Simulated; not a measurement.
Results of a calculation; reference values are marked as such.
Ionisation ladder of thulium, from Tm to Tm7+. Each ion is in the ground configuration listed by NIST, and IE = E(next ion) - E(this ion). Level of theory: Dirac Kohn-Sham, PBE, spin-unpolarised, spherical densities, finite nucleus; open shells fill j = l - 1/2 first; Fermi nuclear charge, rms radius 5.2256 fm (a radial shooting solver on a logarithmic mesh with Libxc functionals).

| species | configuration | E (hartree) | IE, Delta-SCF (eV) | -e(HOMO) (eV) | HOMO | IE, NIST (eV) | kind | error (eV) |
|---|---|---|---|---|---|---|---|---|
| Tm | [Xe] 4f13 6s2 | -13580.7078 | 6.460 | 2.542 | 4f7/2 | 6.184 | exp. | +0.275 |
| Tm+ | [Xe] 4f13 6s1 | -13580.4704 | 12.098 | 9.164 | 6s1/2 | 12.07 | semi-emp. | +0.033 |
| Tm2+ | [Xe] 4f13 | -13580.0258 | 25.753 | 16.975 | 4f7/2 | 23.66 | semi-emp. | +2.093 |
| Tm3+ | [Xe] 4f12 | -13579.0794 | 45.289 | 35.061 | 4f7/2 | 42.41 | semi-emp. | +2.879 |
| Tm4+ | [Xe] 4f11 | -13577.4151 | 78.190 | 55.930 | 4f7/2 | - |  | - |
| Tm5+ | [Kr] 4d10 4f11 5s2 5p5 | -13574.5417 | 93.913 | 73.089 | 4f7/2 | 98 | theory | -4.087 |
| Tm6+ | [Kr] 4d10 4f11 5s2 5p4 | -13571.0904 | 110.14 | 91.005 | 4f7/2 | 116 | theory | -5.9 |
| Tm7+ | [Kr] 4d10 4f11 5s2 5p3 | -13567.0428 | 126.83 | 109.62 | 4f7/2 | 133 | theory | -6.2 |

Reference values: NIST Atomic Spectra Database (exp. = measured, semi-emp. = semi-empirical, theory = theoretical value adopted there). Errors are taken from the NIST values before rounding. The ionisation energy per charge of the ion left behind rises most, in proportion, at Tm2+ ([Xe] 4f13), from 6.049 to 8.584 eV. Against the entries that are not theoretical the mean signed error is +5.1 % and the largest +8.8 %. Spin polarisation and multiplet splitting are left out, so open shells lie too high by an amount that depends on their filling.

Beside tabulated values, note that spin-unpolarised runs miss the spin-polarisation part of the exchange energy of open shells. No tabulated value is given for the 4+ ions of Nd, Pm and Eu to Yb, where it belongs to another shell than the one emptied here.

Timing: 9 timed runs behind this took 0.15 to 3.8 s of wall time each (median 0.17 s), on one thread (processor not recorded).
